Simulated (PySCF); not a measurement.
GeFMe3, C3H9FGe.
Bonds: Ge1–F2, Ge1–C3, Ge1–C7, Ge1–C11. Hydrogens: H4, H5, H6 on C3; H8, H9, H10 on C7; H12, H13, H14 on C11.

Computed with PBE0-D3(BJ)/def2-SVP geometry optimisation, gas phase in PySCF 2.14.0.

Problem. Give the optimised bond lengths and angles.

Solution. 
```
                   bond  length (Å)
                 Ge1–F2       1.759
Ge1–C3, Ge1–C7, Ge1–C11       1.941
 C3–H4 and 8 like bonds       1.100
```

Bonds in one row agree within 0.01 Å and their mean is given. A selection of angles:
```
    angle  degrees
F2–Ge1–C3    105.6
C3–Ge1–C7    112.9
Ge1–C3–H4    110.3
Ge1–C3–H5    110.6
 H4–C3–H5    108.5
 H4–C3–H6    108.5
```

Ge1 (germanium bonded to 3 C and F) is distorted tetrahedral (angles from 105.5° to 113.3°). All 3 C–Ge bonds measure 1.940 to 1.941 Å.

Stationary, but not proved a minimum.

On one thread, AMD EPYC 9R45 (x86_64) (shared host), this took 32 s wall and 0.55 GiB of memory at its peak. That covers the optimisation of the geometry.
